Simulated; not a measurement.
Reactions of CH8AlFSi2, SMILES `F[SiH]([SiH3])[CH2][AlH2]`.

Gas-phase electronic energies from the program, PBE0-D4/def2-TZVP geometries. CCSD(T)/CBS is the MP2 limit (def2-TZVPP, def2-QZVPP) plus CCSD(T) − MP2 in def2-TZVPP, frozen cores. This one scheme is used for every species. Elements past krypton have def2 core potentials. For I outer-core shells are correlated without core-valence functions, which leaves a few kJ/mol of doubt a bond. One conformer a species, not always the lowest.

Order these by ΔE at CCSD(T)/CBS, lowest first. (An estimate is asked.)
A. `F[SiH]([SiH3])[CH2][AlH2]` → `F[SiH2][CH2][AlH2]` + `[SiH2]`
B. `F[SiH]([SiH3])[CH2][AlH2]` + H₂O → `O[SiH](F)[SiH3]` + `[CH3][AlH2]`
C. `F[SiH]([SiH3])[CH2][AlH2]` + `C[SiH3]` → `[AlH2][SiH3]` + `CC[SiH](F)[SiH3]`
D. `F[SiH]([SiH3])[CH2][AlH2]` + `N=CF` → `N=C(F)[SiH](F)[SiH3]` + `[CH3][AlH2]`
E. `F[SiH]([SiH3])[CH2][AlH2]` + `CCCI` → `[AlH2][CH2]CI` + `CC[SiH](F)[SiH3]`
F. `F[SiH]([SiH3])[CH2][AlH2]` + `N=C(F)[SiH3]` → `N=C(F)[SiH](F)[SiH3]` + `[AlH2][CH2][SiH3]`
G. `F[SiH]([SiH3])[CH2][AlH2]` + `CCN` → `F[SiH2][SiH3]` + `NCC[CH2][AlH2]`
H. `F[SiH]([SiH3])[CH2][AlH2]` → `[AlH2][CH2][SiH3]` + `F[SiH]`

B (-0.80 eV), F (+0.08 eV), D (+0.30 eV), E (+0.45 eV), C (+0.72 eV), G (+0.88 eV), H (+2.22 eV), A (+2.43 eV).

Largest T1 diagnostic: 0.015, for `F[SiH]`.

Wall times of runs on species here (3 to 15 atoms): PBE0-D4/def2-TZVPP single point (19 runs), 0.2 to 6 s each; PBE0-D4/def2-TZVP vibrational analysis (15 runs), 0.8 s to 5 min each. They ran on 2 to 4 threads of various Arm Neoverse and Intel Xeon processors (where recorded). Some hosts were shared, and the program was a development build.
